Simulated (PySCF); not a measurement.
Geometry:
```
atom   x (Å)   y (Å)   z (Å)
  F1   1.293   0.302   1.461
  C2   1.411   0.087   0.143
  F3   2.111   1.125  -0.351
  F4   2.204  -0.992   0.004
  C5   0.093  -0.088  -0.550
  C6  -1.026  -0.773   0.181
  C7  -1.090   0.699  -0.065
  H8   0.221  -0.259  -1.610
  H9  -0.832  -1.114   1.187
 H10  -1.666  -1.427  -0.389
 H11  -0.942   1.364   0.772
 H12  -1.776   1.073  -0.808
```

In vacuum, one averaged value for each set of equivalent atoms, one conformer, no relativistic terms. Shieldings: GIAO PBE0/pcSseg-1; geometry from GFN2-xTB; J: B3LYP/pcJ-1 (spin–dipole term only in couplings to heteroatoms); PySCF 2.14.

δ = σ(ref) − σ, references computed at the same level: TMS for $^{1}$H (σ = 31.72 ppm).

The spectrum was simulated from the full spin Hamiltonian at 90 MHz with 1.2 Hz Lorentzian lines, from shifts rounded to 0.01 ppm and J to 0.1 Hz, couplings under 1 Hz left out.

(1) List the maxima of its $^{1}$H spectrum with integrals.

(2) Summarise it as multiplets with assignments.

Answers

(1) 
```
region  integral (H)    ppm     Hz  height
     1             5  1.573  141.6       4
     1                1.534  138.1       3
     1                1.513  136.2       8
     1                1.472  132.5      11
     1                1.450  130.5      10
     1                1.411  127.0      19
     1                1.390  125.1      10
     1                1.359  122.3      17
     1                1.351  121.6      18
     1                1.312  118.1      19
     1                1.277  114.9       9
     1                1.252  112.7      20
     1                1.216  109.5       4
     1                1.191  107.2      11
     1                1.131  101.8       3
     1                0.977   87.9       5
     1                0.943   84.9       3
     1                0.916   82.5       6
     1                0.858   77.2      60
     1                0.834   75.1      82
     1                0.820   73.8      85
     1                0.802   72.2      58
     1                0.776   69.8     100
     1                0.766   68.9      98
     1                0.743   66.9      64
     1                0.684   61.6      40
     1                0.673   60.6      38
     1                0.658   59.2      33
     1                0.644   58.0      33
     1                0.632   56.9      31
     1                0.538   48.4       4
     1                0.529   47.7       4
     1                0.496   44.7       2
```

(2) $^{1}$H NMR (90 MHz, computed): δ 1.37 (m, 1H, H8), 0.83 (m, 2H, H9/H11), 0.70 (m, 2H, H10/H12). These are first-order names; overlap and second-order distortion can hide them in the list.

Multiplet labels drop couplings under 1 Hz and merge nearly equal ones. Couplings among chemically equivalent protons are left out too, so labels in AA′BB′ or AA′XX′ sets are apparent multiplicities. Unscaled 3J(H,H) at this level run about 10 % above measured values.

Wall time of the runs with 12 atoms in the input: PBE0/pcSseg-1 NMR shielding, 11 s; B3LYP/pcJ-1 indirect spin-spin coupling, 32 s. They ran on one thread (processor not recorded). The times give a sense of scale, and aren't a controlled comparison.
